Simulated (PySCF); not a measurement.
**Core levels of `C(=C=C)CI`, C$_{4}$H$_{5}$I**

Atom-mapped SMILES (the numbers label the heavy atoms): `[CH2:1]=[C:2]=[CH:3][CH2:4][I:5]`; H(Xn) means a hydrogen on atom n.

Method: core levels at PBE0/pcJ-1 (dyall-v2z on I), isolated molecule, finite nuclei, structure from PBE0-D3(BJ)/def2-SVP; PySCF 2.14.0.

Spinor energies are not binding energies: they lack relaxation and carry the functional's self-interaction error, while the splittings of deep shells compare well with spectra.

Q: List the spinor energies −ε of I5 between 25 eV and 9 keV with their spin–orbit splittings (spin–orbit X2C-1e with SNSO screening).

A: 
| shell | −ε (eV) | splitting (eV) |
| --- | --- | --- |
| 2s | 5125.8 |  |
| 2p1/2 | 4805.6 | 298.19 |
| 2p3/2 | 4507.4 |  |
| 3s | 1044.8 |  |
| 3p1/2 | 912.3 | 56.70 |
| 3p3/2 | 855.6 |  |
| 3d3/2 | 622.9 | 11.76 |
| 3d5/2 | 611.1 |  |
| 4s | 187.25 |  |
| 4p1/2 | 140.44 | 11.09 |
| 4p3/2 | 129.35 |  |
| 4d3/2 | 53.65 | 1.76 |
| 4d5/2 | 51.89 |  |

Q: What binding energies does ΔSCF with one localised hole give?

A: 
| atom | line | binding energy (eV) | −ε less binding energy (eV) | partner line (eV) |
| --- | --- | --- | --- | --- |
| I5 | 3d5/2 | 623.28 | -12.18 | 3d3/2 635.04 |

−ε falls short of the binding energy where the functional's self-interaction lifts the orbital by more than relaxation lowers the ion. The partner line adds the orbital splitting. Absolute values are off by a few eV, shifts between compounds are better.

Timing: the PySCF run behind this (10 atoms in its input) took 2 min of wall time on one thread of Arm Neoverse V2, with a peak memory of 1.3 GiB. The host was shared with other jobs, which can slow a run.
